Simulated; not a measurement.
Results of a calculation; reference values are marked as such.
All-electron atom: the curium ion Cm+ in [Rn] 5f7 7s2. Code: a radial shooting solver on a logarithmic mesh with Libxc functionals. Model: scalar-relativistic Kohn-Sham, PBE, spin-unpolarised, spherical densities, finite nucleus; Fermi nuclear charge, rms radius 5.8153 fm.

Normalised radial functions P(r) = r R(r), r in bohr:

```
   r/bohr * 5d (the largest magnitude, 1.31, reaches the edge; | marks zero)
 0.002538                             *
 0.003496                             *
 0.004775                             *
 0.006576                             *
 0.008984                             *
  0.01237                             *
   0.0169                             |*
  0.02328                             | *
   0.0318                             |   *
  0.04379                             |     *
  0.05983                             |        *
  0.08239                             |          *
   0.1126                             |       *
    0.155                           * |
   0.2118                *            |
   0.2916               *             |
   0.3984                             *
   0.5487                             |                   *
   0.7496                             |                          *
    1.032                             |                  *
     1.41                             |       *
    1.942                             | *
    2.653                             *
    3.654                             *
    4.991                             *
    6.874                             *
    9.391                             *
```

5d: eigenvalue -128.87 eV, 2 radial nodes at r = 0.147, 0.398 bohr, <r> = 0.804 bohr, 90 % of the charge inside 1.17 bohr.

The run behind this took 0.18 s of wall time on one thread (processor not recorded).
